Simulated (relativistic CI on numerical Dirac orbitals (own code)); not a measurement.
**Slater and spin-orbit integrals, Rn20+**

These numbers are calculated, not measured: Dirac-Coulomb-Breit CI, separate exchange-only KLI orbitals for each configuration, model QED, unscaled Slater integrals (own radial code, finite nucleus).

Slater integrals F^k, G^k are unscaled and averaged over j, outside the closed core [Kr] 4d10; ζ comes from projecting the Hamiltonian with its Breit term on Σ l·s of the shell.

- 4f14.5s2.5p4: F^2(5p,5p) = 135210, ζ(5p) = 219580 cm⁻¹; <r>(5p) = 0.7849, <r^2>(5p) = 0.6881 (bohr units).
- 4f14.5s.5p5: G^1(5s,5p) = 174540, ζ(5p) = 218770 cm⁻¹; <r>(5s) = 0.7222, <r^2>(5s) = 0.5807, <r>(5p) = 0.7847, <r^2>(5p) = 0.6878 (bohr units).
- 4f14.5s2.5p3.5d: F^2(5p,5p) = 135280, ζ(5p) = 220370, F^2(5p,5d) = 125360, G^1(5p,5d) = 155660, G^3(5p,5d) = 99417, ζ(5d) = 22885 cm⁻¹; <r>(5p) = 0.7843, <r^2>(5p) = 0.6871, <r>(5d) = 0.8717, <r^2>(5d) = 0.852 (bohr units).

Averages of the first 10 configurations, taken without configuration mixing, which lowers the lowest level and can move excited configurations by several eV; other configurations of the list can lie among them:

```
  Configuration  Parity  States  Average energy above the lowest level (eV)
   4f14.5s2.5p4    even      15                                        29.2
    4f14.5s.5p5     odd      12                                       115.4
4f14.5s2.5p3.5d     odd     200                                       132.3
       4f14.5p6    even       1                                       207.7
 4f14.5s.5p4.5d    even     300                                       216.1
4f14.5s2.5p3.5f    even     280                                       237.5
   4f13.5s2.5p5    even      84                                       162.9
 4f14.5s.5p4.5f     odd     420                                       321.7
4f14.5s2.5p3.5g     odd     360                                       320.9
4f14.5s2.5p3.6s     odd      40                                       227.3
```

The calculation behind this took 1.1 s of wall time on one thread of Arm Neoverse V1. The host was shared with other jobs, which can slow a run.
